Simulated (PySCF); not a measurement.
W(CMe)F3, C2H3F3W (singlet state).
Cartesian coordinates in Å at the PBE0-D3(BJ)/def2-SVP level; atoms count from 1:
```xyz
9
C2H3F3W angstrom
W     -0.004    0.011   -1.603
C      0.004   -0.003    0.133
C      0.005   -0.011    1.598
H      0.537    0.869    1.995
H     -1.025    0.007    1.990
H      0.502   -0.915    1.986
F      1.816    0.022   -2.046
F     -0.926    1.590   -2.012
F     -0.909   -1.569   -2.042
```

The calculation used TDDFT CAM-B3LYP/def2-SVPD, vertical, gas phase, core orbitals frozen in the response, def2 core potentials past Kr in PySCF 2.14.0, density-fitted response routines. Spin–orbit coupling is left out.

Ground-to-excited transition dipoles (e·a0, same axes as the geometry; the sign carries no meaning), for the states with f of 0.002 or more among the lowest 6:

| state | E (eV) | μx | μy | μz |
| --- | --- | --- | --- | --- |
| S4 | 3.916 | 0.004 | 0.002 | 0.366 |
| S5 | 4.916 | -0.182 | 0.361 | 0.001 |
| S6 | 4.917 | 0.360 | 0.181 | 0.001 |

Question: What oscillator strength does each state have?

Answer: f = (2/3) ΔE |μ|² with ΔE in hartree (27.2114 eV).

| state | \|μ\|² (au) | \|μ\| (D) | f |
| --- | --- | --- | --- |
| S4 | 0.134 | 0.93 | 0.013 |
| S5 | 0.164 | 1.03 | 0.020 |
| S6 | 0.162 | 1.02 | 0.020 |

Question: What is the point group, and which symmetry does each of these states have?

Answer: C3v. From a totally symmetric ground state, an allowed state transforms like the component of the dipole operator along its μ. Polarised along the main axis, so A1: S4. Polarised across the main axis, so E: S5 and S6.

Question: Which bond between heavy atoms lies closest to the direction of the S4 transition dipole?

Answer: C2–C3 and W1–C2, at 1° from it; next W1–F9 and W1–F7 at 76°.

Question: What peak molar absorption coefficient would the strongest computed level give as a lone Gaussian band 0.5 eV wide at half height?

Answer: ε(max) = 2.175×10⁸ f / FWHM, with the width in cm⁻¹. S5/S6 (f summed): 2.175×10⁸ × 0.0393 / 4033 ≈ 2100 L mol⁻¹ cm⁻¹.

S5/S6 coincide within about 0.01 eV; within a degenerate level the directions of the single components are arbitrary.

All these states lie below the vertical ionisation energy of 9.66 eV (ΔSCF).

Time: 1.7 min (grids of density and orbitals included). Hardware: x86-64 server, one thread (shared host).
